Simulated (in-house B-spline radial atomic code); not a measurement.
Ionisation energies along the 10-electron series, configuration [He] 2s2 2p6, as differences of self-consistent energies. Dirac energy differences include first-order Breit, QED and recoil terms. NIST's values go from ground level to ground level; the uncertainty of those that are theory runs from under 0.1 % in few-electron ions to several per cent in heavy many-electron ones. Computed with an all-electron radial atomic-structure program (B-spline basis): Dirac-Hartree-Fock, average of the configuration, finite nuclei.

| ion | configuration after | ionisation energy (eV) | IE/(q+1)² (eV) | Breit and QED recoil part (eV) | tabulated value (eV) | computed minus tabulated (eV) |
| --- | --- | --- | --- | --- | --- | --- |
| Tl71+ | [He] 2s2 2p5 | 19774.7 | 3.8146 | -42.959 | 19070 | 705 |
| Pb72+ | [He] 2s2 2p5 | 20341.7 | 3.8172 | -44.869 | 19590 | 752 |
| Bi73+ | [He] 2s2 2p5 | ? | ? | ? | ? | ? |
| Po74+ | [He] 2s2 2p5 | 21504.8 | 3.8231 | -48.89 | 20670 | 835 |
| At75+ | [He] 2s2 2p5 | 22101.0 | 3.8264 | -51.004 | 21210 | 891 |
| Rn76+ | [He] 2s2 2p5 | 22707.2 | 3.8299 | -53.189 | 21770 | 937 |
| Fr77+ | [He] 2s2 2p5 | ? | ? | ? | ? | ? |
| Ra78+ | [He] 2s2 2p5 | 23950.2 | 3.8376 | -57.788 | 22900 | 1050 |
| Ac79+ | [He] 2s2 2p5 | ? | ? | ? | ? | ? |
| Th80+ | [He] 2s2 2p5 | 25234.7 | 3.8462 | -62.705 | 24060 | 1175 |
| Pa81+ | [He] 2s2 2p5 | 25893.0 | 3.8508 | -65.291 | 24660 | 1233 |
| U82+ | [He] 2s2 2p5 | 26562.2 | 3.8557 | -67.964 | 25260 | 1302 |

(1) Fill in the row of Bi73+.

(2) Fill in the row of Fr77+.

(3) Fill in the row of Ac79+.

Where a p, d or f electron is removed, the computed value is a mean over both j, so part of the spin-orbit splitting enters the gap to the tabulated one, beside averaging over terms, missing correlation and the tabulated value's own uncertainty.

Answers

(1) ionisation energy (eV): 20918.4; IE/(q+1)² (eV): 3.82; Breit and QED recoil part (eV): -46.846; tabulated value (eV): 20130; computed minus tabulated (eV): 788.

(2) ionisation energy (eV): 23323.6; IE/(q+1)² (eV): 3.8336; Breit and QED recoil part (eV): -55.45; tabulated value (eV): 22330; computed minus tabulated (eV): 994.

(3) ionisation energy (eV): 24587.2; IE/(q+1)² (eV): 3.8417; Breit and QED recoil part (eV): -60.206; tabulated value (eV): 23480; computed minus tabulated (eV): 1107.

Time and hardware: 24 timed runs behind this took 0.16 to 0.7 s of wall time each (median 0.4 s), on one thread (processor not recorded).
